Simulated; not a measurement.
Cu(C2H4)(CN) (C₃H₄CuN). Total charge 0; singlet. Geometry r2SCAN-D4/def2-SVP; atoms count from 1.

```xyz
9

Cu   -0.7454   -0.0020   -0.2364
C     0.8797   -0.1122    1.0017
C     1.2952    0.1138   -0.2872
H     0.7456    0.7141    1.7102
H     0.8426   -1.1258    1.4189
H     1.6025   -0.7122   -0.9399
H     1.5054    1.1276   -0.6487
C    -2.5081   -0.0020   -0.8230
N    -3.6174   -0.0014   -1.1956
```

Question: Estimate the Mulliken populations from the PBE0/def2-TZVP orbitals of the program.

Answer: 
| atom | charge (e) | d electrons |
| --- | --- | --- |
| Cu1 | 0.05 | 9.71 |
| C2 | -0.19 | – |
| C3 | -0.19 | – |
| H4 | 0.17 | – |
| H5 | 0.17 | – |
| H6 | 0.17 | – |
| H7 | 0.17 | – |
| C8 | -0.29 | – |
| N9 | -0.07 | – |
Mulliken values and Mayer orders depend strongly on the basis.

Question: And the Mayer bond orders between bonded heavy atoms (over 0.3)?

Answer: Cu1–C2 0.48 (2.05 Å); Cu1–C3 0.49 (2.04 Å); Cu1–C8 0.83 (1.86 Å); C2–C3 1.52 (1.37 Å); C8–N9 2.96 (1.17 Å).
